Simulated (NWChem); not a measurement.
```tsv
	SMILES	formula	geometry optimised at
A	NC=C=CN	C3H6N2	PBE-D3(BJ)/def2-SVP
B	[SeH][Be][Br]	BeHSeBr	PBE0/def2-SVP
C	CO[Te]O	CH4O2Te	PBE0/def2-SVP
D	[SiH](Cl)(Cl)S	SiH2SCl2	PBE0/def2-SVP
```

Q: Rank by vertical ionisation energy (ΔSCF), lowest first, as NWChem gives it at Hartree-Fock/def2-SVP; def2 core potentials past Kr. Flexible species stand in one conformer each, which need not be the lowest.

A: A (6.93 eV), C (7.86 eV), B (8.85 eV), D (9.53 eV)
